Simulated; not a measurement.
Gas-phase electronic energies from the program, PBE0-D4/def2-TZVP geometries. CCSD(T)/CBS is the MP2 limit (def2-TZVPP, def2-QZVPP) plus CCSD(T) − MP2 in def2-TZVPP, frozen cores. This one scheme is used for every species. DFT in def2-TZVPP. B3LYP here is the variant with VWN-RPA as its local correlation; programs differ in this. One conformer a species, not always the lowest.

`C#CCC[SiH3]` + `F[SiH2]SS` → `F[SiH2]S[SiH3]` + `C#CCCS`  (formal exchange of groups at the Si–C bond)

```tsv
level	ΔE (kJ/mol)	difference from CCSD(T)/CBS
r2SCAN-D4	-65.9	2.6
PBE0-D4	-64.9	3.6
B3LYP-D4	-63.4	5.1
ωB97X-V	-68.5	0.0
ωB97M-V	-64.7	3.8
B2PLYP	-65.9	2.6
r2SCAN	-65.6	2.9
B3LYP	-60.8	7.7
HF/def2-TZVPP	-74.8	-6.3
MP2/def2-TZVPP	-74.5	-6.0
SCS-MP2/def2-TZVPP	-72.4	-3.9
CCSD/def2-TZVPP	-70.7	-2.2
CCSD(T)/def2-TZVPP	-70.1	-1.6
HF/def2-QZVPP	-74.7	-6.2
MP2/def2-QZVPP	-73.6	-5.1
MP2/CBS(def2)	-73.0	-4.5
CCSD(T)/CBS	-68.5	0
```

Largest T1 diagnostic among the species: 0.012.

From PBE to PBE0 (25 % exact exchange), in def2-TZVPP and without D4, ΔE moves by −5.6 kJ/mol.

CCSD(T)/CBS has its own doubt, a few kJ/mol and more with outer-core shells, so smaller differences from it don't rank the levels.

Wall times of runs on species here (7 to 13 atoms): PBE0-D4/def2-TZVPP single point (4 runs), 2.5 to 7.5 s each; PBE0-D4/def2-TZVP vibrational analysis (3 runs), 87 s to 8.5 min each. They ran on 2 to 4 threads of Arm Neoverse V2 or Intel Xeon Platinum 8488C (where recorded). Some hosts were shared, and the program was a development build.
